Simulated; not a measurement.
The numbers below are computed, except where a source is named.
Species: Lv. Configuration: [Rn] 5f14 6d10 7s2 7p4 (a chosen configuration; the ground configuration is not known). Code: a radial shooting solver on a logarithmic mesh with Libxc functionals. Model: scalar-relativistic Kohn-Sham, BLYP, spin-polarised, spherical densities, point nucleus; open shells are filled with parallel spins first (spin-orbit coupling, left out, can overturn this in heavy ions).

Normalised radial functions P(r) = r R(r), r in bohr:

```
   r/bohr * 6d down, o 7s up, + 7s down (the largest magnitude, 0.96, reaches the edge; | marks zero, & curves that meet)
0.0005084                             * &
0.0007001                             * &
0.0009642                             * &
 0.001328                             * &
 0.001829                             * &
 0.002518                             *  &
 0.003468                             * &
 0.004776                             * &
 0.006577                             *&
 0.009057                             &
  0.01247                           & |*
  0.01718                          &  |*
  0.02365                          &  | *
  0.03257                           & |   *
  0.04486                             |&    *
  0.06178                             |   &   *
  0.08508                             |   & *
   0.1172                           &*|
   0.1613                    * +o     |
   0.2222                    *       &|
    0.306                             |  *    &
   0.4214                             |    &        *
   0.5803                   &         |      *
   0.7991                *  &         |
    1.101  *                          |       &
    1.516     *                       |                      &
    2.087               *             |                     &
    2.874                        *    |           &
    3.958                            *|   &
    5.451                             *&
    7.507                             &
    10.34                             &
```

6d down: eigenvalue -25.876 eV, 3 radial nodes at r = 0.113, 0.285, 0.657 bohr, <r> = 1.40 bohr, 90 % of the charge inside 2.06 bohr. 7s up: eigenvalue -22.072 eV, 6 radial nodes at r = 0.00900, 0.0409, 0.108, 0.232, 0.468, 0.978 bohr, <r> = 1.94 bohr, 90 % of the charge inside 2.79 bohr. 7s down: eigenvalue -21.477 eV, 6 radial nodes at r = 0.00900, 0.0409, 0.108, 0.232, 0.468, 0.977 bohr, <r> = 1.93 bohr, 90 % of the charge inside 2.77 bohr.

Cost: the calculation behind this took 0.41 s of wall time on one thread of Arm Neoverse V2. The host was shared with other jobs.
